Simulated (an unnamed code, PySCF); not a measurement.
Gas-phase reaction in SMILES: Cl[SiH](Cl)O[SiH](Cl)Cl + 6 [H][H] (H2) → 4 Cl (HCl) + O (H2O) + 2 [SiH4] (SiH4)
Structures are relaxed separately at B3LYP-D3(BJ)/def2-TZVP in the unnamed code, one conformer each, not searched for the lowest. Frequencies are from the unnamed code or PySCF.

Wanted: energy of full hydrogenation (enthalpy at 298 K, with B3LYP-D3(BJ) rigid-rotor harmonic-oscillator terms), in eV. Cores are frozen in the correlated levels unless marked. Spin-orbit coupling is left out. Non-relativistic. CBS marks a two-point X^-3 extrapolation of the correlation energy; Hartree-Fock from the larger set.

CCSD(T)/CBS(cc-pV(T+d)Z,cc-pV(Q+d)Z) (unnamed code) gives 5.65 eV.

Q: Another calculation gave 5.03 eV. Which level was it?
(A) r2SCAN/def2-TZVPD (unnamed code)
(B) r2SCAN0/def2-TZVPD (unnamed code)
(C) SVWN5/def2-TZVPD (unnamed code)
(D) HSE06/def2-TZVPD (unnamed code)

A: D, HSE06/def2-TZVPD (unnamed code). The others give 5.71 (r2SCAN), 5.57 (r2SCAN0), 5.17 (SVWN5) eV.
